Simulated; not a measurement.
Reactions of C2H8Ge (`C[CH2][GeH3]`).

Calculated with an electronic-structure code (gas phase, PBE0-D4/def2-TZVP geometries, no zero-point term in ΔE). CCSD(T)/CBS adds triple-zeta CCSD(T) − MP2 to the extrapolated MP2 energy (def2 sets, frozen cores). This one scheme is used for every species, atoms too. No spin–orbit coupling; open shells (•) take unrestricted orbitals. For Ge outer-core shells are correlated without core-valence functions, so the limit isn't a true one: a few kJ/mol of doubt a bond, and 10 to 20 or more in all where bonds break to atoms. Scalar relativity is left out up to krypton. Each species was taken in one conformer, which may not be the lowest.

(1) Order these by ΔE at CCSD(T)/CBS, lowest first. (Best estimate.)
A. `C[CH2][GeH3]` + `CCc1ncc[nH]1` → `C[CH2][GeH2][CH3]` + `Cc1ncc[nH]1`
B. `C[CH2][GeH3]` + `C=C=CN` → `[NH2][GeH3]` + `C=C=CCC`
C. `C[CH2][GeH3]` → GeH₄ + ethylene
D. `C[CH2][GeH3]` + H• → `[CH2][CH2][GeH3]`• + H₂
E. `C[CH2][GeH3]` → `[CH3][GeH3]` + `[CH2]` (triplet)

Largest T1 diagnostic: 0.013, for `[CH2][CH2][GeH3]`•.

## Answers

(1) B (-0.48 eV), A (-0.32 eV), D (-0.15 eV), C (+1.33 eV), E (+4.43 eV).

Wall-clock times of runs on species here: PBE0-D4/def2-TZVP vibrational analysis (13 runs), 0.15 s to 3.7 min each. They ran on 2 to 4 threads of various AMD EPYC and Arm Neoverse processors (where recorded), plus one NVIDIA H100 GPU for one of the runs. Some shared hosts and GPUs; development build.
